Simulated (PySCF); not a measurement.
C₂H₃AlBrCl (SMILES C=[CH][Al]([Cl])[Br]), singlet, at a GFN2-xTB geometry (such geometries of metal compounds can be far from the true shape). Base run: PBE0/6-31G in PySCF.

PySCF was given this input:
```python
from pyscf import gto, scf, dft, solvent

mol = gto.M(
    atom='''
Al    0.431108    0.122013   -0.533880
Cl    1.493457    1.816522   -0.841883
Br   -0.905282   -0.026991    1.286794
C     0.442295   -1.467628   -1.699161
C    -0.296181   -2.537074   -1.406647
H     1.052832   -1.497668   -2.601872
H    -0.314532   -3.426162   -2.022882
H    -0.923312   -2.570311   -0.525735
''',
    basis='6-31g',
    charge=0,
    spin=0,
    verbose=4,
)

mf = dft.RKS(mol)
mf.xc = 'pbe0'
mf.kernel()
```

The base run was repeated with changes; each row names its change, and settings that it needs were set with it.

```tsv
change	ΔE vs base (kJ/mol)	dipole (D)	HOMO-LUMO gap (eV)
base	0.00	2.92	6.57
model = IEF-PCM; solvent = tetrahydrofuran	[?]	3.43	6.71
model = C-PCM; solvent = dichloromethane	[?]	[?]	6.73
model = IEF-PCM; solvent = dichloromethane; vdw_scale = 1.4	-11.46	3.35	6.61
model = IEF-PCM; solvent = dichloromethane	-24.19	3.45	6.72
model = IEF-PCM; solvent = dichloromethane; lebedev_order = 11	-23.88	3.44	6.71
model = COSMO; solvent = dichloromethane	-24.28	3.43	6.73
model = SS(V)PE; solvent = dichloromethane	-23.91	3.44	6.72
model = IEF-PCM; solvent = dichloromethane; r_probe = 0.5	-8.65	3.29	6.60
model = IEF-PCM; solvent = dimethylsulfoxide	[?]	[?]	[?]
model = IEF-PCM; solvent = dichloromethane; vdw_scale = 1.1	-37.7	3.50	6.82
model = IEF-PCM; solvent = 2-propanol	-26.9	3.50	6.73
```

Task: What belongs in the gaps?

Result: 
- model = IEF-PCM; solvent = tetrahydrofuran, ΔE vs base (kJ/mol): -23.21
- model = C-PCM; solvent = dichloromethane, ΔE vs base (kJ/mol): -25.81
- model = C-PCM; solvent = dichloromethane, dipole (D): 3.46
- model = IEF-PCM; solvent = dimethylsulfoxide, ΔE vs base (kJ/mol): -28.4
- model = IEF-PCM; solvent = dimethylsulfoxide, dipole (D): 3.53
- model = IEF-PCM; solvent = dimethylsulfoxide, HOMO-LUMO gap (eV): 6.74

The base is the gas phase, so ΔE is the electrostatic part of solvation at a fixed geometry, without cavity and dispersion terms.
